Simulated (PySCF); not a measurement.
B3LYP has the VWN-RPA correlation part, as in Gaussian. 

These are B3LYP-D3(BJ)/def2-TZVP (PySCF) values and carry that method's errors.

```python
import json, numpy as np
from pyscf import gto, dft
from fastk import lowrank_exchange
atoms = """
Si    -2.297964     0.138684    -0.196678
C     -0.541437    -0.170545     0.354661
C      0.541400     0.168597    -0.355634
Si     2.297959    -0.138857     0.196591
H     -3.001047     1.012767     0.774505
H     -2.279844     0.790944    -1.527042
H     -3.048561    -1.138455    -0.279969
H     -0.393108    -0.657286     1.318679
H      0.393116     0.657654    -1.318487
H      2.279391    -0.817088     1.513898
H      3.011085    -0.988115    -0.789127
H      3.039008     1.141702     0.308604
"""
def scf(charge, spin, dm0=None):
    mol = gto.M(atom=atoms, basis='def2-tzvp', ecp={}, charge=charge, spin=spin, verbose=4, max_memory=1680)
    mf = dft.KS(mol, xc='b3lyp').density_fit(auxbasis="def2-universal-jkfit")
    mf.disp = 'd3bj'
    mf.grids.level = 3
    mf.conv_tol = 1e-8
    mf.max_cycle = 60
    mf.kernel(dm0)
    if not mf.converged:
        mf = mf.newton().run(mf.mo_coeff, mf.mo_occ).undo_soscf()
    return mf
mf = scf(0, 0)
lowrank_exchange(mf)  # same exchange matrices as the stock routine, built faster for response steps
e, occ = np.ravel(mf.mo_energy), np.ravel(mf.mo_occ)
ev = 27.211386245988
occupied, empty = np.sort(e[occ > 0]) * ev, np.sort(e[occ == 0]) * ev
print("highest occupied levels (eV):", np.round(occupied[-6:], 3))
print("lowest empty levels (eV):", np.round(empty[:6], 3))
res = dict(converged=bool(mf.converged), energy=mf.e_tot, dispersion=float(mf.get_dispersion()) if mf.do_disp() else 0.0, nlc=bool(mf.do_nlc()), nao=mf.mol.nao, cycles=mf.cycles,
           occupied=occupied[-8:].tolist(), empty=empty[:8].tolist(), dipole=mf.dip_moment().tolist(), s2=float(mf.spin_square()[0]),
           mulliken=mf.mulliken_pop(verbose=3)[1].tolist(), meta_lowdin=mf.mulliken_meta(verbose=3)[1].tolist())
mf.grids = dft.gen_grid.Grids(mf.mol).set(level=1).build()  # coarser grid for the response steps
res["stable_to_uks"] = bool(mf.stability(internal=False, external=True, return_status=True)[3])
json.dump(res, open("result.json", "w"))
```

Output (fastk is a local helper that only speeds up exchange builds; the second block of atomic charges is the meta-Löwdin one):

```
nuclear repulsion = 190.051403065552
number of shells = 80
number of NR pGTOs = 282
number of NR cGTOs = 184
basis = def2-tzvp
ecp = {}

******** <class 'pyscf.df.df_jk.DFRKS'> ********
method = DFRKS
initial guess = minao
damping factor = 0
level_shift factor = 0
DIIS = <class 'pyscf.scf.diis.CDIIS'>
diis_start_cycle = 1
diis_space = 8
diis_damp = 0
SCF conv_tol = 1e-08
SCF conv_tol_grad = None
SCF max_cycles = 60
direct_scf = False
XC library pyscf.dft.libxc version 7.1.2
    S. Lehtola, C. Steigemann, M. J. T. Oliveira, and M. A. L. Marques,  SoftwareX 7, 1–5 (2018)
XC functionals = b3lyp
    P. J. Stephens, F. J. Devlin, C. F. Chabalowski, and M. J. Frisch,  J. Phys. Chem. 98, 11623 (1994)
radial grids:
    Treutler-Ahlrichs [JCP 102, 346 (1995); DOI:10.1063/1.469408] (M4) radial grids

becke partition: Becke, JCP 88, 2547 (1988); DOI:10.1063/1.454033
grids dens level: 3
symmetrized grids: False
small_rho_cutoff = 0
Initial guess from minao.
tot grids = 145064
******** <class 'pyscf.df.df.DF'> ********
auxbasis = def2-universal-jkfit
Calc dispersion correction with DFTD3.
Parameters: xc=b3lyp, version=d3bj, atm=False
init E= -660.015627598772
  HOMO = -0.320687713592286  LUMO = -0.111248616370485  gap/eV = 5.69913
cycle= 1 E= -660.059261007685  delta_E= -0.0436  |g|= 0.358  |ddm|= 2.47
  HOMO = -0.223762642865882  LUMO = 0.00331772258008416  gap/eV = 6.17917
cycle= 2 E= -660.040295991686  delta_E= 0.019  |g|= 0.429  |ddm|= 0.537
  HOMO = -0.292179119173732  LUMO = -0.0486030059203841  gap/eV = 6.62804
cycle= 3 E= -660.089802811004  delta_E= -0.0495  |g|= 0.0443  |ddm|= 0.359
  HOMO = -0.286383202813822  LUMO = -0.0418166763702068  gap/eV = 6.65499
cycle= 4 E= -660.090397391676  delta_E= -0.000595  |g|= 0.00828  |ddm|= 0.0414
  HOMO = -0.287473933681155  LUMO = -0.0430042077979493  gap/eV = 6.65236
cycle= 5 E= -660.090413482699  delta_E= -1.61e-05  |g|= 0.00108  |ddm|= 0.00822
  HOMO = -0.287313903839057  LUMO = -0.0428145165369251  gap/eV = 6.65317
cycle= 6 E= -660.090413855293  delta_E= -3.73e-07  |g|= 0.000256  |ddm|= 0.00163
  HOMO = -0.287319344688149  LUMO = -0.042817566132257  gap/eV = 6.65323
cycle= 7 E= -660.09041387346  delta_E= -1.82e-08  |g|= 3.26e-05  |ddm|= 0.000314
  HOMO = -0.287319009017053  LUMO = -0.0428186637894861  gap/eV = 6.65319
cycle= 8 E= -660.090413873753  delta_E= -2.93e-10  |g|= 4.73e-06  |ddm|= 3.27e-05
  HOMO = -0.287318258340168  LUMO = -0.0428175527926733  gap/eV = 6.65320
Extra cycle  E= -660.090413873759  delta_E= -5.68e-12  |g|= 3.03e-06  |ddm|= 7.46e-06
converged SCF energy = -660.090413873759
highest occupied levels (eV): [-9.916 -9.617 -9.557 -9.464 -8.24  -7.818]
lowest empty levels (eV): [-1.165  0.391  0.632  1.18   1.265  1.327]
Calc dispersion correction with DFTD3.
Parameters: xc=b3lyp, version=d3bj, atm=False
Dipole moment(X, Y, Z, Debye):  0.00002,  0.00140,  0.00071
 ** Mulliken atomic charges  **
charge of    0Si =      0.27592
charge of    1C =     -0.21934
charge of    2C =     -0.21934
charge of    3Si =      0.27592
charge of    4H =     -0.05473
charge of    5H =     -0.05920
charge of    6H =     -0.05473
charge of    7H =      0.11208
charge of    8H =      0.11208
charge of    9H =     -0.05920
charge of   10H =     -0.05473
charge of   11H =     -0.05473
 ** Mulliken atomic charges  **
charge of    0Si =      0.51458
charge of    1C =     -0.32295
charge of    2C =     -0.32295
charge of    3Si =      0.51458
charge of    4H =     -0.10196
charge of    5H =     -0.10225
charge of    6H =     -0.10196
charge of    7H =      0.11454
charge of    8H =      0.11454
charge of    9H =     -0.10225
charge of   10H =     -0.10196
charge of   11H =     -0.10196
tot grids = 42960
rhf_real2complex: lowest eigs of H = [0.19451083 0.20210766 0.26235784]
<class 'pyscf.df.df_jk.DFRKS'> wavefunction is stable in the real -> complex stability analysis
rhf_external: lowest eigs of H = [0.09816729 0.17225483 0.24635885]
<class 'pyscf.df.df_jk.DFRKS'> wavefunction is stable in the RHF/RKS -> UHF/UKS stability analysis
```

Cost: around 70 core-seconds (rough).
